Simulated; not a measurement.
U80+, configuration [Ne] 3s2 (the NIST ground configuration). Method: scalar-relativistic Kohn-Sham, SCAN, spin-polarised, spherical densities, finite nucleus; meta-GGA in the generalised Kohn-Sham scheme; Fermi nuclear charge, rms radius 5.8571 fm; computed with a radial shooting solver on a logarithmic mesh with Libxc functionals.

Radial electron density D(r) = 4 pi r^2 rho(r):

r (bohr)   D(r) (e/bohr)
0.0007532          15.10
0.0008358          17.37
0.0009274          19.94
0.001037           23.08
0.001151           26.38
0.001277           30.08
0.001429           34.54
0.001585           39.15
0.001759           44.22
0.001952           49.77
0.002183           56.27
0.002422           62.77
0.002688           69.66
0.003006           77.46
0.003336           84.94
0.003701           92.50
0.004107           99.99
0.004593           107.7
0.005097           114.4
0.005656           120.2
0.006326           125.3
0.007019           128.6
0.007788           130.4
0.008642           130.5
0.009666           128.8
0.01073            125.5
0.0119             121.0
0.01331            115.5
0.01477            110.4
0.01639            106.3
0.01819            104.0
0.02034            104.4
0.02257            108.0
0.02504            114.6
0.02801            124.4
0.03108            134.6
0.03449            144.1
0.03827            150.6
0.0428             152.1
0.0475             147.0
0.0527             135.3
0.05895            116.7
0.06541            96.18
0.07258            75.43
0.08053            57.20
0.09007            42.40
0.09995            33.48
0.1109             28.18
0.124              24.51
0.1376             21.30
0.1527             17.40
0.1695             12.94
0.1895             8.240
0.2103             4.718
0.2334             2.330
0.261             0.9092
0.2896            0.3156
0.3214           0.09017
0.3566           0.02081
0.3989          0.003298
0.4426         0.0004551

D(r) has 2 maxima, at r = 0.00824, 0.0415 bohr, and minima at 0.0189 bohr, inside which lie 1.95 electrons.

The calculation behind this needed 0.14 s of wall time on one thread (processor not recorded).
